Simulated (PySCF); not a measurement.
Isomers of C5H8. Gas-phase values, no solvent. One relaxed conformer stands for each flexible species; it need not be the lowest. Strings in code marks are SMILES.

The LUMO from two functionals at the same geometries (B3LYP-D3(BJ)/def2-TZVP), both in PySCF: PBE-D3(BJ)/def2-TZVP and B3LYP-D3(BJ)/def2-TZVP. B3LYP has the VWN-RPA correlation part, as in Gaussian. 

```csv
species,PBE-D3(BJ)/def2-TZVP (eV),B3LYP-D3(BJ)/def2-TZVP (eV)
`CC1(C)C=C1`,-0.92,-0.10
`C=C1C[C@@H]1C`,-0.84,-0.07
`C=C/C=C/C` (C–C–C–C torsion 180°),-1.55,-0.81
`C=C/C=C\C` (C–C–C–C torsion 180°),-1.61,-0.88
`CCC1C=C1` (C–C–C–C torsion 147°),-0.97,-0.15
`C1CC(=C)C1`,-0.77,-0.02
```

Over these rows, drawn at random from the members with no instability flagged (it was tested for open shells, ions and some series alone), PBE minus B3LYP-D3(BJ): mean -0.77 eV, from -0.82 eV to -0.73 eV.
